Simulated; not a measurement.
Exchange energies: the exact (Fock) value of the Kohn-Sham orbitals and density-functional approximations, as 100 (|E| - |E exact|)/|E exact|, negative where the magnitude is too small. Species: Al+ [Ne] 3s2; Ar3+ [Ne] 3s2 3p3; Bi [Hg] 6p3; Tc [Kr] 4d5 5s2. All-electron calculation, non-relativistic Kohn-Sham, PBE, spin-polarised, spherical densities, point nucleus. Program: a radial shooting solver on a logarithmic mesh with Libxc functionals. Every spin shell is full or empty, so the densities are truly spherical. Functionals are evaluated on that one density, not self-consistently.

functional,Al+,Ar3+,Bi,Tc
exact (hartree),-17.8561,-29.0198,-366.134,-124.292
LDA,-8.42,-7.80,-3.76,-5.15
revPBE,+0.06,-0.16,-0.28,-0.24
PW91,-0.02,-0.14,+0.03,+0.03
PW86,+0.75,+0.44,-0.42,-0.07
WC,-1.61,-1.57,-0.63,-0.89
AM05,-7.27,-6.83,-3.57,-4.77
G96,+0.15,+0.09,+0.45,+0.35
APBE,+0.79,+0.55,+0.22,+0.38
revTPSS,-0.26,-0.52,-0.92,-0.86
SCAN,+0.31,+0.26,+0.04,+0.22
r2SCAN,+0.08,-0.01,-0.20,-0.06
Tao-Mo,+0.09,-0.20,-0.85,-0.74

Run times: 4 timed runs behind this took 0.13 to 0.35 s of wall time each, on one thread (processor not recorded).
